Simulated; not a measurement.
Species: the lawrencium ion Lr2+. Configuration: [Rn] 5f13 7s2 (not the ground configuration). Method: scalar-relativistic Kohn-Sham, r2SCAN, spin-unpolarised, spherical densities, finite nucleus; meta-GGA in the generalised Kohn-Sham scheme; Fermi nuclear charge, rms radius 5.95 fm (estimated from 0.836 A^(1/3) + 0.57 fm); computed with a radial shooting solver on a logarithmic mesh with Libxc functionals.

Normalised radial functions P(r) = r R(r), r in bohr:

r	5d	6s	5f
0.0009066	0.0000	0.0970	0.0000
0.001239	0.0001	0.1140	0.0000
0.001692	0.0002	0.1312	0.0000
0.002312	0.0005	0.1469	0.0000
0.003158	0.0010	0.1578	0.0000
0.004314	0.0023	0.1588	0.0000
0.005894	0.0051	0.1432	0.0000
0.008052	0.0112	0.1031	0.0001
0.011	0.0241	0.0330	0.0004
0.01503	0.0504	-0.0646	0.0013
0.02053	0.1009	-0.1683	0.0037
0.02805	0.1893	-0.2306	0.0104
0.03832	0.3238	-0.1857	0.0275
0.05235	0.4828	0.0002	0.0677
0.07152	0.5799	0.2429	0.1505
0.09771	0.4591	0.3101	0.2927
0.1335	0.0082	0.0196	0.4754
0.1824	-0.5923	-0.3894	0.6001
0.2491	-0.7876	-0.3168	0.4960
0.3403	-0.1532	0.3200	0.0533
0.465	0.8998	0.6205	-0.5849
0.6352	1.4096	-0.0464	-1.0469
0.8678	1.0673	-0.9314	-1.0794
1.186	0.4722	-1.0870	-0.7961
1.62	0.1224	-0.6404	-0.4483
2.213	0.0168	-0.2100	-0.1924
3.023	0.0010	-0.0366	-0.0602
4.13	0.0000	-0.0031	-0.0128
5.642	0.0000	-0.0001	-0.0015
7.708	0.0000	0.0000	-0.0001

5d: eigenvalue -186.19 eV, 2 radial nodes at r = 0.134, 0.357 bohr, <r> = 0.701 bohr, 90 % of the charge inside 1.02 bohr. 6s: eigenvalue -95.161 eV, 5 radial nodes at r = 0.0123, 0.0523, 0.135, 0.295, 0.626 bohr, <r> = 1.16 bohr, 90 % of the charge inside 1.65 bohr. 5f: eigenvalue -35.918 eV, 1 radial node at r = 0.350 bohr, <r> = 0.955 bohr, 90 % of the charge inside 1.50 bohr.

Run time: the calculation behind this took 0.16 s (wall time) on one thread (processor not recorded).
